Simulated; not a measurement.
A nudged elastic band was laid between two geometries of H2 + H2O2Zn (7 atoms, charge 0, multiplicity 1).

All numbers below come from RKS PBE-D4/def2-SVP.

* movable images: 9
* climbing image: yes
* spring: 5.0 eV/Å²
* optimiser: quadratic models (default)
* start path: through a guess of the saddle point
* force threshold: 0.05 eV/Å
* iteration limit: 60
* end points: relaxed

Image 0:

```xyz
7
Properties=species:S:1:pos:R:3
Zn -0.493 -0.006 -0.149
O -0.284 0.353 1.591
H -0.495 -0.424 2.142
O -0.798 -0.196 -1.891
H 0.012 -0.463 -2.364
H 2.561 -0.831 1.768
H 1.875 -0.474 1.731
```

Image 10:

```xyz
7
Properties=species:S:1:pos:R:3
Zn 1.356 -0.339 0.057
O -0.080 0.090 1.691
H -0.666 -0.007 0.870
O -0.327 -0.488 -0.698
H -0.476 -0.238 -1.625
H 2.869 -0.376 0.288
H -0.298 -0.684 2.244
```

(1) What changes between the two ends?

(2) Give the energies along the band, and the barrier.

(3) What is the geometry of the highest image?

(4) What are the harmonic wavenumbers there?

Answers

(1) Bonds broken: H6–H7. Bonds formed: Zn1–H6, O2–H7. H2 + H2O2Zn becomes H4O2Zn.

(2) It converged. The highest image is number 4 of 0 to 10, 68.0 kJ/mol above the first end and 129.5 kJ/mol above the last; the last end lies 61.5 kJ/mol below the first. A vibrational analysis at the climbing image gives one clearly imaginary mode, 967i cm⁻¹: a first-order saddle point. The orbitals stay closed-shell, which can raise the energy where a bond breaks towards radicals; this wasn't checked here.

| image | path coordinate (Å) | energy (kJ/mol) | H6–H7 (Å) | Zn1–H6 (Å) | O2–H7 (Å) |
| --- | --- | --- | --- | --- | --- |
| 0 | 0.00 | 0.0 | 0.77 | 3.70 | 2.32 |
| 1 | 0.54 | 0.5 | 0.77 | 3.41 | 2.34 |
| 2 | 1.08 | 3.4 | 0.78 | 2.95 | 2.20 |
| 3 | 1.62 | 25.9 | 0.80 | 2.37 | 1.80 |
| 4 | 2.16 | 68.0 | 1.00 | 1.92 | 1.33 |
| 5 | 2.80 | -3.1 | 1.60 | 1.61 | 1.00 |
| 6 | 3.43 | -23.6 | 2.20 | 1.56 | 0.98 |
| 7 | 4.06 | -32.3 | 2.72 | 1.55 | 0.98 |
| 8 | 4.70 | -41.2 | 3.12 | 1.54 | 0.98 |
| 9 | 5.33 | -53.6 | 3.44 | 1.53 | 0.97 |
| 10 | 5.96 | -61.5 | 3.74 | 1.53 | 0.98 |

(3) 
```xyz
7
Properties=species:S:1:pos:R:3:forces:R:3
Zn 0.227 -0.181 -0.007 0.00 -0.01 0.01
O 0.029 0.213 1.899 -0.02 0.01 -0.02
H -0.572 -0.368 2.409 0.01 0.00 0.00
O -0.521 -0.252 -1.638 0.00 0.00 0.00
H 0.134 -0.543 -2.300 0.00 0.00 0.00
H 1.876 -0.589 0.886 -0.03 0.01 0.01
H 1.205 -0.320 1.579 0.04 -0.02 0.00
```

(4) 967i, 140, 156, 230, 402, 532, 661, 699, 732, 804, 1279, 1571, 1920, 3678, 3719 cm⁻¹.

Run time: 3.7 min on 1 thread of Arm Neoverse V2 (shared host), peak memory 0.14 GiB.
